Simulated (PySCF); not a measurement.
Cu (SMILES [Cu+]), charge +1, singlet.

Input for PySCF:
```python
from pyscf import gto, scf, dft

mol = gto.M(
    atom='''
Cu    0.00000000    0.00000000    0.00000000
''',
    basis='cc-pvtz',
    charge=1,
    verbose=4,
)

mf = dft.RKS(mol)
mf.xc = 'pbe0'
mf.disp = 'd3bj'
mf.kernel()
```

Problem. What total energy does PySCF with PBE0-D3BJ/cc-pVTZ give?

Solution. -1640.0014 Eh

Problem. What is the computed HOMO energy (PBE0-D3BJ/cc-pVTZ)?

Solution. -15.92 eV

Problem. What number of basis functions does PBE0-D3BJ/cc-pVTZ give?

Solution. 68
